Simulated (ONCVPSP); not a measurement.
# Pseudopotential generation for francium (Fr): ONCV, PBE, scalar-relativistic.

The input file (ONCVPSP 4.0.1):

```
# ATOM AND REFERENCE CONFIGURATION
# atsym  z   nc   nv     iexc    psfile
  Fr 87.00   15    1        4      upf
#
#   n    l    f
    1    0    2.00
    2    0    2.00
    2    1    6.00
    3    0    2.00
    3    1    6.00
    3    2   10.00
    4    0    2.00
    4    1    6.00
    4    2   10.00
    4    3   14.00
    5    0    2.00
    5    1    6.00
    5    2   10.00
    6    0    2.00
    6    1    6.00
    7    0    1.00
#
# PSEUDOPOTENTIAL AND OPTIMIZATION
# lmax
    2
#
#   l,   rc,      ep,       ncon, nbas, qcut
    0    4.00    0.00    4    9    1.60
    1    3.20    0.08    4    8    2.60
    2    4.15    0.02    4    9    2.30
#
# LOCAL POTENTIAL
# lloc, lpopt,  rc(5),   dvloc0
    4    5    2.85    6.00
#
# VANDERBILT-KLEINMAN-BYLANDER PROJECTORs
# l, nproj, debl
    0    2    3.20
    1    2    3.70
    2    3    3.00
#
# MODEL CORE CHARGE
# icmod, fcfact, rcfact
    0    0.00    0.00
#
# LOG DERIVATIVE ANALYSIS
# epsh1, epsh2, depsh
   -2.00    5.00    0.02
#
# OUTPUT GRID
# rlmax, drl
    6.00    0.01
#
# TEST CONFIGURATIONS
# ncnf
    2
# nvcnf
#   n    l    f
    1
    7    0    0.50
#
    2
    7    0    0.00
    7    1    1.00
#
```

Command:

```bash
oncvpsp.x < Fr.dat > Fr.out
```

Output (shortened: citation, most of the input echo, consistency checks and plot data are left out):

```
ONCVPSP  (Optimized Norm-Conservinng Vanderbilt PSeudopotential)
scalar-relativistic version 4.0.1

#   n    l    f        energy (Ha)
    1    0    2.00    -3.7271287E+03
    2    0    2.00    -6.8182246E+02
    2    1    6.00    -5.7606115E+02
    3    0    2.00    -1.6818515E+02
    3    1    6.00    -1.3839293E+02
    3    2   10.00    -1.1038571E+02
    4    0    2.00    -4.0691539E+01
    4    1    6.00    -3.0945180E+01
    4    2   10.00    -2.0409460E+01
    4    3   14.00    -8.9731875E+00
    5    0    2.00    -8.1504675E+00
    5    1    6.00    -5.2751474E+00
    5    2   10.00    -2.1175010E+00
    6    0    2.00    -1.0457281E+00
    6    1    6.00    -4.4863360E-01
    7    0    1.00    -7.9727382E-02

Reference configufation results
  iterations    25
  all-electron total energy (Ha)   -2.42585996D+04

Begin loop to  construct optimized pseudo wave functions
and semi-local pseudopoentials for all angular momenta

   Wellstate for l =  0  n = 11
     eigenvalue =   3.1203
     asymptotic potential =   3.6203
     half-point radius =  6.5100

Calculating optimized projector #   1

 for l=   0

    Fraction of norm inside rc  0.226827
    Optimizing pswf for qcut=   1.60 a_B^-1,  ecut=   1.28 Ha
    Residual kinetic energy error=  1.56D-04 Ha
 ERROR pspot:  first pseudo wave function has node,          program will stop
 ERROR pspot: try changing psp parameters for this l
```

The run stopped because the optimised pseudo-wave of the first projector has a node, so the radial equation cannot be inverted for a potential.

The run took about 0.5 s on one core of a shared server CPU.
